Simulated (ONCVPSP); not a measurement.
## Pb: ONCV pseudisation with LDA (Perdew-Wang 92), fully relativistic reference atom.

Input for ONCVPSP 4.0.1:

```
# ATOM AND REFERENCE CONFIGURATION
# atsym  z   nc   nv     iexc    psfile
  Pb 82.00   12    3  -001012      upf
#
#   n    l    f
    1    0    2.00
    2    0    2.00
    2    1    6.00
    3    0    2.00
    3    1    6.00
    3    2   10.00
    4    0    2.00
    4    1    6.00
    4    2   10.00
    4    3   14.00
    5    0    2.00
    5    1    6.00
    5    2   10.00
    6    0    1.00
    6    1    3.00
#
# PSEUDOPOTENTIAL AND OPTIMIZATION
# lmax
    2
#
#   l,   rc,      ep,       ncon, nbas, qcut
    0    1.60    0.00    4    7    3.70
    1    1.60    0.00    4    8    5.10
    2    1.80    0.00    3    8    7.70
#
# LOCAL POTENTIAL
# lloc, lpopt,  rc(5),   dvloc0
    1    5    1.60    0.00
#
# VANDERBILT-KLEINMAN-BYLANDER PROJECTORs
# l, nproj, debl
    0    2    3.90
    1    0    0.40
    2    3    1.30
#
# MODEL CORE CHARGE
# icmod, fcfact, rcfact
    1    0.65    0.00
#
# LOG DERIVATIVE ANALYSIS
# epsh1, epsh2, depsh
   -2.00    5.00    0.02
#
# OUTPUT GRID
# rlmax, drl
    6.00    0.01
#
# TEST CONFIGURATIONS
# ncnf
    4
# nvcnf
#   n    l    f
    3
    5    2   10.00
    6    0    2.00
    6    1    2.00
#
    3
    5    2   10.00
    6    0    2.00
    6    1    1.00
#
    3
    5    2   10.00
    6    0    2.00
    6    1    0.00
#
    3
    5    2   10.00
    6    0    0.00
    6    1    4.00
#
```

Command:

```bash
oncvpspr.x < Pb.dat > Pb.out
```

The program printed (shortened: citation, most of the input echo, consistency checks and plot data are left out):

```
ONCVPSP  (Optimized Norm-Conservinng Vanderbilt PSeudopotential)
relativistic version 4.0.1

#   n    l    f        energy (Ha)
    1    0    2.00    -3.2307904D+03
    2    0    2.00    -5.7745808D+02
    2    1    6.00    -4.7426245D+02    -5.5465677D+02
    3    0    2.00    -1.3863523D+02
    3    1    6.00    -1.1040040D+02    -1.2833429D+02
    3    2   10.00    -8.9612112D+01    -9.3430656D+01
    4    0    2.00    -3.1405327D+01
    4    1    6.00    -2.2550799D+01    -2.6950230D+01
    4    2   10.00    -1.4464052D+01    -1.5285040D+01
    4    3   14.00    -4.8620032D+00    -5.0470519D+00
    5    0    2.00    -5.3546909D+00
    5    1    6.00    -2.9983532D+00    -3.8287771D+00
    5    2   10.00    -8.0159021D-01    -8.9796158D-01
    6    0    1.00    -4.9097846D-01
    6    1    3.00    -1.4572974D-01    -2.0695439D-01

Reference configufation results
  iterations    22
  all-electron total energy (Ha)   -2.09169649D+04

Begin loop to  construct optimized pseudo wave functions
and semi-local pseudopoentials for all angular momenta

   Wellstate for l =  0  n =  8 kap= -1
     eigenvalue =   3.4090
     asymptotic potential =   3.9090
     half-point radius =  3.1396

Calculating optimized projector #   1

 for l=   0

    Fraction of norm inside rc  0.174962
    Optimizing pswf for qcut=   3.69 a_B^-1,  ecut=   6.80 Ha

optimize: ERROR ps0norm > uunorm, code will stop
```

The run stopped because the continuity conditions at rc already need more norm inside rc than the all-electron wave has, so norm conservation cannot be met.

The run took about 0.31 s on one core of a shared server CPU.
